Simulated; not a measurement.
`CC1N[SiH2]1` + `C=CC=C` → `C=CC(=C)C` + `C1N[SiH2]1`  (formal exchange of groups at a C–C bond)

Isolated molecules relaxed with PBE0-D4/def2-TZVP; ΔE leaves out vibrations. CBS: MP2 limit from def2 TZ/QZ plus the TZ coupled-cluster correction, frozen cores. DFT in def2-TZVPP. Each species was taken in one conformer, which may not be the lowest.

| level | ΔE (kJ/mol) |
| --- | --- |
| r2SCAN-D4 | -4.3 |
| r2SCAN0-D4 | -5.1 |
| LC-ωPBE | -4.9 |
| RPA@PBE/def2-TZVPP | -4.0 |
| MP2/def2-SVP | -0.7 |
| HF/def2-TZVPP | -0.3 |
| MP2/def2-QZVPP | -5.8 |
| SCS-MP2/def2-QZVPP | -4.1 |

(1) What does CCSD(T)/CBS give? (Estimate.)

Largest T1 diagnostic among the species: 0.012.

Answers

(1) The calculation gave: -4.0 kJ/mol. The listed levels differ from it by -0.3, -1.1, -0.9, 0.0, 3.3, 3.7, -1.8, -0.1 kJ/mol.

In def2-TZVPP, CCSD(T) changes the Hartree–Fock value by −3.9 kJ/mol (the triples alone add −0.4 kJ/mol) and MP2 changes it by −5.6 kJ/mol. Leaving LDA and LC-ωPBE aside and taking each functional with its dispersion term where it has one, the values, not all of them listed here, spread over 3.4 kJ/mol, from PBE-QIDH to BLYP-D4. LDA lies −5.4 kJ/mol from PBE without D4.

CCSD(T)/CBS has its own doubt, a few kJ/mol and more with outer-core shells, so smaller differences from it don't rank the levels.

Wall-clock times of runs on species here (8 to 13 atoms): BLYP-D4/def2-TZVPP single point (4 runs), 1.6 to 3.1 s each; CCSD(T)/def2-SVP single point (4 runs), 1.3 to 6.5 s each; PBE0-D4/def2-TZVP relaxation (4 runs), 16 to 34 s each; PBE0-D4/def2-TZVP vibrational analysis (4 runs), 72 s to 3.3 min each. They ran on 2 to 4 threads of Arm Neoverse V1 (where recorded). Some hosts were shared, and the program was a development build.
